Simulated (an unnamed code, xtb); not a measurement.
C4H9ClMg: 4 structures ranked

4 gas-phase structures of C4H9ClMg, found in a search over its isomers (lower ones may exist). Each was relaxed with GFN2-xTB; where two conformers were screened, the lower at r2SCAN-D4/def2-SVP is listed:

A. `CC(C)[CH2][Mg][Cl]`, a singlet
B. `CCC[CH2][Mg][Cl]`, a singlet
C. `C[C](C)(C)[Mg][Cl]`, a singlet
D. `CC[C@@H](C)[Mg][Cl]`, a singlet

**Question.** Which do you expect lowest at r2SCAN-D4/def2-SVP, and how would the others follow?

**Answer.** Calculated order at r2SCAN-D4/def2-SVP: A (0.000), C (0.117), B (0.289), D (0.429) eV.

Energies above the lowest of each column, in eV; the last columns are at PBE-D3(BJ)/def2-SVP geometries (a dash: not run or not comparable):

```
structure  GFN2-xTB  HF/STO-3G  r2SCAN-D4/def2-SVP  PBE-D3(BJ)/def2-SVP  CCSD(T)/def2-SVP + ΔMP2/def2-TZVPP
        A     0.000      0.141               0.000                0.000                               0.000
        C     0.203      0.000               0.117                0.246                                   –
        B     0.160      0.425               0.289                0.101                               0.128
        D     0.155      0.601               0.429                0.207                               0.252
```

CCSD(T)/def2-SVP + ΔMP2/def2-TZVPP puts A lowest of those it was run on; HF/STO-3G picks C. Flexible structures stand in one conformer each, not always the lowest. Frequencies (PBE-D3(BJ)/def2-SVP) were run for A, B, D alone. ΔMP2 is the change of the MP2 energy from the smaller to the larger basis.

Over these structures GFN2-xTB departs from r2SCAN-D4/def2-SVP by 0.122 eV on average once a common shift is removed. The r2SCAN-D4/def2-SVP energy: about 4.2 s on a shared host (unnamed code).

Hardware for the timed runs behind this: 2 threads of Arm Neoverse V1. The machines were shared with other jobs. The unnamed code was a development build.
